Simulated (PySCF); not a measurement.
HS, doublet, geometry from GFN2-xTB; PBE/def2-TZVP, ddCOSMO(tetrahydrofuran) run with PySCF.

Here is a job for PySCF.
```python
from pyscf import gto, scf, dft, solvent

mol = gto.Mole()
mol.atom = '''
    S    -0.000000   -0.000000   -0.078263
    H     0.000000    0.000000    1.252213
'''
mol.basis = 'def2-tzvp'
mol.charge = 0
mol.spin = 1
mol.verbose = 4
mol.build()

mf = dft.UKS(mol)
mf.xc = 'pbe'
mf = mf.ddCOSMO()
mf.with_solvent.eps = 7.4257
mf.kernel()
```

The log (banner, timings and long lists left out):

```
PySCF version 2.14.0

[INPUT] verbose = 4
[INPUT] num. atoms = 2
[INPUT] num. electrons = 17
[INPUT] charge = 0
[INPUT] spin (= nelec alpha-beta = 2S) = 1
[INPUT] symmetry False subgroup None
[INPUT] Mole.unit = angstrom
[INPUT] Symbol           X                Y                Z      unit          X                Y                Z       unit  Magmom
[INPUT]  1 S      0.000000000000   0.000000000000  -0.078263000000 AA    0.000000000000   0.000000000000  -0.147895635687 Bohr   0.0
[INPUT]  2 H      0.000000000000   0.000000000000   1.252213000000 AA    0.000000000000   0.000000000000   2.366339619620 Bohr   0.0

nuclear repulsion = 6.36376407745799
number of shells = 17
number of NR pGTOs = 71
number of NR cGTOs = 43
basis = def2-tzvp
ecp = {}

******** <class 'pyscf.solvent._attach_solvent.ddCOSMOUKS'> ********
method = ddCOSMOUKS
initial guess = minao
damping factor = 0
level_shift factor = 0
DIIS = <class 'pyscf.scf.diis.CDIIS'>
diis_start_cycle = 1
diis_space = 8
diis_damp = 0
SCF conv_tol = 1e-09
SCF conv_tol_grad = None
SCF max_cycles = 50
direct_scf = True
direct_scf_tol = 1e-13
number electrons alpha = 9  beta = 8
XC library pyscf.dft.libxc version 7.1.2
    S. Lehtola, C. Steigemann, M. J. T. Oliveira, and M. A. L. Marques,  SoftwareX 7, 1–5 (2018)
XC functionals = pbe
    J. P. Perdew, K. Burke, and M. Ernzerhof,  Phys. Rev. Lett. 77, 3865 (1996)
    J. P. Perdew, K. Burke, and M. Ernzerhof,  Phys. Rev. Lett. 78, 1396 (1997)
    J. P. Perdew, K. Burke, and M. Ernzerhof,  Phys. Rev. Lett. 77, 3865 (1996)
    J. P. Perdew, K. Burke, and M. Ernzerhof,  Phys. Rev. Lett. 78, 1396 (1997)
radial grids:
    Treutler-Ahlrichs [JCP 102, 346 (1995); DOI:10.1063/1.469408] (M4) radial grids

becke partition: Becke, JCP 88, 2547 (1988); DOI:10.1063/1.454033
pruning grids: <function nwchem_prune>
grids dens level: 3
symmetrized grids: False
atomic radii adjust function: <function treutler_atomic_radii_adjust>
small_rho_cutoff = 0
******** <class 'pyscf.solvent.ddcosmo.ddCOSMO'> ********
lebedev_order = 17 (110 grids per sphere)
lmax = 6
eta = 0.1
eps = 7.4257
frozen = False
equilibrium_solvation = False
radial grids:
    Treutler-Ahlrichs [JCP 102, 346 (1995); DOI:10.1063/1.469408] (M4) radial grids

becke partition: Becke, JCP 88, 2547 (1988); DOI:10.1063/1.454033
pruning grids: <function nwchem_prune>
grids dens level: 3
symmetrized grids: False
atomic radii adjust function: <function treutler_atomic_radii_adjust>
Set gradient conv threshold to 3.16228e-05
tot grids = 28688
tot grids = 28688
ddCOSMO E_diel = -3.91029600208537e-05
Solvent Energy = -3.91029600208537e-05
init E= -398.522639369927

ddCOSMO E_diel = -0.00256695437404885
Solvent Energy = -0.00256695437404885
cycle= 1 E= -398.573838461465  delta_E= -0.0512  |g|= 0.0917  |ddm|= 0.718
ddCOSMO E_diel = -0.00177284888450191
Solvent Energy = -0.00177284888450191
cycle= 2 E= -398.577057391296  delta_E= -0.00322  |g|= 0.056  |ddm|= 0.173
ddCOSMO E_diel = -0.00228521585311946
Solvent Energy = -0.00228521585311946
cycle= 3 E= -398.578841727268  delta_E= -0.00178  |g|= 0.0256  |ddm|= 0.0976
ddCOSMO E_diel = -0.00211832351012077
Solvent Energy = -0.00211832351012077
cycle= 4 E= -398.579090341356  delta_E= -0.000249  |g|= 0.00234  |ddm|= 0.0228
ddCOSMO E_diel = -0.0021418236526543
Solvent Energy = -0.0021418236526543
cycle= 5 E= -398.579093351729  delta_E= -3.01e-06  |g|= 0.00123  |ddm|= 0.00334
ddCOSMO E_diel = -0.00212559000150226
Solvent Energy = -0.00212559000150226
cycle= 6 E= -398.579094320983  delta_E= -9.69e-07  |g|= 0.000174  |ddm|= 0.00113
ddCOSMO E_diel = -0.00212774362232907
Solvent Energy = -0.00212774362232907
cycle= 7 E= -398.579094343749  delta_E= -2.28e-08  |g|= 1.56e-05  |ddm|= 0.00018
ddCOSMO E_diel = -0.00212764655451323
Solvent Energy = -0.00212764655451323
cycle= 8 E= -398.579094344148  delta_E= -3.99e-10  |g|= 5e-06  |ddm|= 4.3e-05
ddCOSMO E_diel = -0.00212767517194022
Solvent Energy = -0.00212767517194022
Extra cycle  E= -398.579094344248  delta_E= -9.92e-11  |g|= 4.76e-06  |ddm|= 3.2e-05
converged SCF energy = -398.579094344248  <S^2> = 0.75391193  2S+1 = 2.0039081
```
